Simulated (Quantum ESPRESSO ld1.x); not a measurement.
Q: These are the eigenvalues of the occupied orbitals of an atom or ion with whole-number occupations (hartree). Method: scalar-relativistic Kohn-Sham, LDA (Slater exchange, Perdew-Zunger correlation), spin-polarised, spherical densities, point nucleus; computed with ld1.x of Quantum ESPRESSO 7.5.

| orbital | eigenvalue |
|---|---|
| 1s up | -4518.55 |
| 1s down | -4518.15 |
| 2s up | -1043.12 |
| 2s down | -1042.80 |
| 2p up | -908.975 |
| 2p down | -908.572 |
| 3s up | -415.653 |
| 3s down | -414.716 |
| 3p up | -377.089 |
| 3p down | -376.156 |

Which element is it, and in what charge state? The configuration may be excited. Open shells, if any, are filled with parallel spins first.

A: Z = 92, uranium, charge +76: U76+ in [Ne] 3s2 3p4. The list shows which subshells hold electrons but not how many an open one holds; the 1s level, -4518.5 hartree, gives Z - s = 95.1 by -(Z - s)^2/2, which with screening and relativity narrows Z to a few neighbours, and the depths of the outer levels then fix element, charge and occupations together.

Timing: the calculation behind this needed 0.6 s of wall time on one thread (processor not recorded).
